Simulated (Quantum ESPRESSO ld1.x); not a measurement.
Input file for ld1.x (Quantum ESPRESSO 7.5):

```
 &input
    atom='Ra',
    iswitch=1,
    rel=1,
    lsd=1,
    dft='PZ',
    config='[Rn] 7p1',
    verbosity='high',
    prefix='ld1',
    max_out_wfc=37,
    file_charge='ld1.rho',
 /
```

Command: `OMP_NUM_THREADS=1 ld1.x < ld1.in > ld1.out`

It prints:

```
     Program LD1 v.7.5 starts

     --------------------------- All-electron run ----------------------------

     scalar relativistic calculation

     atomic number is 88.00
     dft =PZ   lsd =1 sic =0 latt =0  beta=0.20 tr2=1.0E-14
     Exchange-correlation= PZ
                           (   1   1   0   0   0   0   0)
     mesh =2137 r(mesh) = 100.55081 a.u. xmin = -8.00 dx = 0.00800
     1 Ry =  13.60569312 eV, c = 137.03599908

     n l     nl                  e(Ry)          e(Ha)          e(eV)
     1 0     1S 1( 1.00)   -7656.527348735   -3828.263674368-104172.3614947
     2 0     2S 1( 1.00)   -1407.611399302    -703.805699651 -19151.5287353
     2 1     2P 1( 3.00)   -1186.016432710    -593.008216355 -16136.5756223
     3 0     3S 1( 1.00)    -349.530351425    -174.765175712  -4755.6026987
     3 1     3P 1( 3.00)    -287.316620586    -143.658310293  -3909.1417688
     4 0     4S 1( 1.00)     -86.084021967     -43.042010983  -1171.2327857
     4 1     4P 1( 3.00)     -65.733595725     -32.866797862   -894.3511313
     3 2     3D 1( 5.00)    -229.681995779    -114.840997889  -3124.9827504
     5 0     5S 1( 1.00)     -18.349863381      -9.174931691   -249.6626100
     5 1     5P 1( 3.00)     -12.252543230      -6.126271615   -166.7043432
     4 2     4D 1( 5.00)     -44.039170699     -22.019585349   -599.1834419
     6 0     6S 1( 1.00)      -3.102912781      -1.551456390    -42.2172791
     5 2     5D 1( 5.00)      -5.610951081      -2.805475541    -76.3408785
     4 3     4F 1( 7.00)     -20.573930743     -10.286965371   -279.9225880
     6 1     6P 1( 3.00)      -1.734965825      -0.867482913    -23.6054126
     7 1     7P 1( 1.00)      -0.414720875      -0.207360438     -5.6425650
     1 0     1S 2( 1.00)   -7656.527076965   -3828.263538483-104172.3577971
     2 0     2S 2( 1.00)   -1407.611248829    -703.805624414 -19151.5266880
     2 1     2P 2( 3.00)   -1186.016224575    -593.008112287 -16136.5727905
     3 0     3S 2( 1.00)    -349.530176706    -174.765088353  -4755.6003215
     3 1     3P 2( 3.00)    -287.316430678    -143.658215339  -3909.1391850
     4 0     4S 2( 1.00)     -86.083753858     -43.041876929  -1171.2291379
     4 1     4P 2( 3.00)     -65.733308152     -32.866654076   -894.3472187
     3 2     3D 2( 5.00)    -229.681816595    -114.840908298  -3124.9803125
     5 0     5S 2( 1.00)     -18.349189238      -9.174594619   -249.6534378
     5 1     5P 2( 3.00)     -12.251795609      -6.125897804   -166.6941713
     4 2     4D 2( 5.00)     -44.038859050     -22.019429525   -599.1792017
     6 0     6S 2( 1.00)      -3.100147957      -1.550073978    -42.1796617
     5 2     5D 2( 5.00)      -5.609814853      -2.804907426    -76.3254194
     4 3     4F 2( 7.00)     -20.573604026     -10.286802013   -279.9181428
     6 1     6P 2( 3.00)      -1.730900516      -0.865450258    -23.5501013
     7 1     7P 2( 0.00)      -0.370521005      -0.185260502     -5.0411951

     final scf error:  9.0E-15 reached in  24 iterations

     Etot =  -49922.442802 Ry,  -24961.221401 Ha, -679229.436711 eV
     Total magnetization:    1.00 Bohr mag.

     Ekin =   57746.711993 Ry,   28873.355996 Ha,  785684.042234 eV
     Encl = -125580.043336 Ry,  -62790.021668 Ha,-1708603.531996 eV
     Eh   =   18757.682795 Ry,    9378.841397 Ha,  255211.275803 eV
     Exc  =    -846.794254 Ry,    -423.397127 Ha,  -11521.222752 eV

     normalization and overlap integrals

     s(1S/1S) =  1.000000  <r> =   0.0146  <r2> =    0.0003  r(max) =   0.0088
     s(1S/2S) = -0.048484
     s(1S/3S) = -0.021237
     s(1S/4S) = -0.010712
     s(1S/5S) = -0.005234
     s(1S/6S) = -0.002242
     s(2S/2S) =  1.000000  <r> =   0.0612  <r2> =    0.0045  r(max) =   0.0515
     s(2S/3S) = -0.013881
     s(2S/4S) = -0.006660
     s(2S/5S) = -0.003217
     s(2S/6S) = -0.001375
     s(2P/2P) =  1.000000  <r> =   0.0564  <r2> =    0.0039  r(max) =   0.0436
     s(2P/3P) = -0.010592
     s(2P/4P) = -0.004835
     s(2P/5P) = -0.002217
     s(2P/6P) = -0.000841
     s(2P/7P) = -0.000295
     s(3S/3S) =  1.000000  <r> =   0.1579  <r2> =    0.0285  r(max) =   0.1458
     s(3S/4S) = -0.004922
     s(3S/5S) = -0.002287
     s(3S/6S) = -0.000970
     s(3P/3P) =  1.000000  <r> =   0.1612  <r2> =    0.0301  r(max) =   0.1482
     s(3P/4P) = -0.004071
     s(3P/5P) = -0.001797
     s(3P/6P) = -0.000677
     s(3P/7P) = -0.000237
     s(4S/4S) =  1.000000  <r> =   0.3440  <r2> =    0.1335  r(max) =   0.3271
     s(4S/5S) = -0.001654
     s(4S/6S) = -0.000685
     s(4P/4P) =  1.000000  <r> =   0.3690  <r2> =    0.1546  r(max) =   0.3460
     s(4P/5P) = -0.001326
     s(4P/6P) = -0.000489
     s(4P/7P) = -0.000171
     s(3D/3D) =  1.000000  <r> =   0.1463  <r2> =    0.0250  r(max) =   0.1204
     s(3D/4D) = -0.002992
     s(3D/5D) = -0.001138
     s(5S/5S) =  1.000000  <r> =   0.7309  <r2> =    0.5973  r(max) =   0.6884
     s(5S/6S) = -0.000439
     s(5P/5P) =  1.000000  <r> =   0.8254  <r2> =    0.7652  r(max) =   0.7639
     s(5P/6P) = -0.000305
     s(5P/7P) = -0.000105
     s(4D/4D) =  1.000000  <r> =   0.3845  <r2> =    0.1702  r(max) =   0.3516
     s(4D/5D) = -0.000933
     s(6S/6S) =  1.000000  <r> =   1.6673  <r2> =    3.1086  r(max) =   1.5078
     s(5D/5D) =  1.000000  <r> =   0.9961  <r2> =    1.1305  r(max) =   0.8822
     s(4F/4F) =  1.000000  <r> =   0.3877  <r2> =    0.1772  r(max) =   0.3069
     s(6P/6P) =  1.000000  <r> =   2.0742  <r2> =    4.8467  r(max) =   1.8270
     s(6P/7P) = -0.000050
     s(7P/7P) =  1.000000  <r> =   5.5035  <r2> =   33.6709  r(max) =   5.0061
     s(1S/1S) =  1.000000  <r> =   0.0146  <r2> =    0.0003  r(max) =   0.0088
     s(1S/2S) = -0.048484
     s(1S/3S) = -0.021237
     s(1S/4S) = -0.010712
     s(1S/5S) = -0.005234
     s(1S/6S) = -0.002242
     s(2S/2S) =  1.000000  <r> =   0.0612  <r2> =    0.0045  r(max) =   0.0515
     s(2S/3S) = -0.013881
     s(2S/4S) = -0.006660
     s(2S/5S) = -0.003217
     s(2S/6S) = -0.001375
     s(2P/2P) =  1.000000  <r> =   0.0564  <r2> =    0.0039  r(max) =   0.0436
     s(2P/3P) = -0.010592
     s(2P/4P) = -0.004835
     s(2P/5P) = -0.002217
     s(2P/6P) = -0.000842
     s(2P/7P) = -0.000295
     s(3S/3S) =  1.000000  <r> =   0.1579  <r2> =    0.0285  r(max) =   0.1458
     s(3S/4S) = -0.004922
     s(3S/5S) = -0.002287
     s(3S/6S) = -0.000970
     s(3P/3P) =  1.000000  <r> =   0.1612  <r2> =    0.0301  r(max) =   0.1482
     s(3P/4P) = -0.004071
     s(3P/5P) = -0.001797
     s(3P/6P) = -0.000678
     s(3P/7P) = -0.000237
     s(4S/4S) =  1.000000  <r> =   0.3440  <r2> =    0.1335  r(max) =   0.3271
     s(4S/5S) = -0.001654
     s(4S/6S) = -0.000685
     s(4P/4P) =  1.000000  <r> =   0.3690  <r2> =    0.1546  r(max) =   0.3460
     s(4P/5P) = -0.001326
     s(4P/6P) = -0.000490
     s(4P/7P) = -0.000171
     s(3D/3D) =  1.000000  <r> =   0.1463  <r2> =    0.0250  r(max) =   0.1204
     s(3D/4D) = -0.002992
     s(3D/5D) = -0.001139
     s(5S/5S) =  1.000000  <r> =   0.7309  <r2> =    0.5973  r(max) =   0.6884
     s(5S/6S) = -0.000439
     s(5P/5P) =  1.000000  <r> =   0.8253  <r2> =    0.7652  r(max) =   0.7639
     s(5P/6P) = -0.000305
     s(5P/7P) = -0.000105
     s(4D/4D) =  1.000000  <r> =   0.3845  <r2> =    0.1702  r(max) =   0.3516
     s(4D/5D) = -0.000933
     s(6S/6S) =  1.000000  <r> =   1.6669  <r2> =    3.1067  r(max) =   1.5078
     s(5D/5D) =  1.000000  <r> =   0.9960  <r2> =    1.1303  r(max) =   0.8822
     s(4F/4F) =  1.000000  <r> =   0.3877  <r2> =    0.1772  r(max) =   0.3069
     s(6P/6P) =  1.000000  <r> =   2.0694  <r2> =    4.8192  r(max) =   1.8270
     s(6P/7P) = -0.000050
     s(7P/7P) =  1.000000  <r> =   5.5732  <r2> =   34.7593  r(max) =   4.9662

     ------------------------ End of All-electron run ------------------------
```

Run on one thread of a shared host, so times are rough (Intel(R) Xeon(R) Processor @ 2.60GHz): 0.93 s of CPU time, 0.96 s wall, 24 iterations on 2137 mesh points.
